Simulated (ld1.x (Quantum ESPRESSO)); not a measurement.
## LDA (PZ) RRKJ dataset for platinum (Pt), scalar-relativistic all-electron reference.

The input file (ld1.x (Quantum ESPRESSO) 7.5):

```
&input
   title='Pt', zed=78., rel=1, dft='PZ', iswitch=3,
   config='[Xe] 4f14 5d9 6s1 6p0',
   nld=3, rlderiv=2.95, eminld=-2.0, emaxld=5.0, deld=0.02
 /
 &inputp
   pseudotype=2, tm=.false., rho0=0.01, lloc=-2, rcloc=1.60,
   nlcc=.true., new_core_ps=.true.,
   file_pseudopw='Pt.UPF', file_wfcaegen='ae.wfc', file_wfcncgen='nc.wfc', file_beta='beta', file_chi='chi'
 /
3
6S  1  0   1.00   0.00  1.80  1.80  0.0
6P  2  1   0.00   0.00  2.70  2.70  0.0
5D  3  2   9.00   0.00  1.60  1.60  0.0
 &test
   configts(1)='5d9 6s1 6p0'
 /
```

Command:

```bash
ld1.x < Pt.in > Pt.out
```

Resulting log (shortened: banner, matrices, multipoles, cross overlaps and the repeated all-electron block are left out):

```
[... start of the log left out ...]
     s(3D/3D) =  1.000000  <r> =   0.1705  <r2> =    0.0340  r(max) =   0.1396
     s(5S/5S) =  1.000000  <r> =   0.9512  <r2> =    1.0161  r(max) =   0.8657
     s(5P/5P) =  1.000000  <r> =   1.1036  <r2> =    1.3802  r(max) =   0.9810
     s(4D/4D) =  1.000000  <r> =   0.4685  <r2> =    0.2538  r(max) =   0.4193
     s(4F/4F) =  1.000000  <r> =   0.5162  <r2> =    0.3247  r(max) =   0.3842
     s(5D/5D) =  1.000000  <r> =   1.7009  <r2> =    3.5241  r(max) =   1.2596
     s(6S/6S) =  1.000000  <r> =   2.9039  <r2> =    9.7028  r(max) =   2.3828
     s(6P/6P) =  1.000000  <r> =   4.7711  <r2> =   27.4188  r(max) =   3.5548

     ------------------------ End of All-electron run ------------------------

     --------------------- Generating NC pseudopotential ---------------------

      Generating local potential from pseudized AE potential:
      Matching radius rcloc =   1.6000
      Enforcing V''(0)=0 (lloc=-2)

      Local pseudo, rcloc= 1.597 Estimated cut-off energy=    12.79 Ry

      Computing core charge for nlcc:

       r > 1.10 : true rho core
      Core charge pseudized with two Bessel functions
      Integrated core pseudo-charge :  18.77
     Message from routine compute phi:
     negative determinant

      ld=   0.779369 f2ae  1.084978 faenor  0.123585
           0        1278        1277   98.819126424468294

 %%%%%%%%%%%%%%%%%%%%%%%%%%%%%%%%%%%%%%%%%%%%%%%%%%%%%%%%%%%%%%%%%%%%%%%%%%%%%%
     Error in routine compute_chi (1):
     n is too large
 %%%%%%%%%%%%%%%%%%%%%%%%%%%%%%%%%%%%%%%%%%%%%%%%%%%%%%%%%%%%%%%%%%%%%%%%%%%%%%

     stopping ...
```

The run stopped because the Bessel-function wave could not be built (negative determinant in compute_phi), and the routine for χ then failed on it.

The run took about 0.16 s on one core of a shared server CPU.
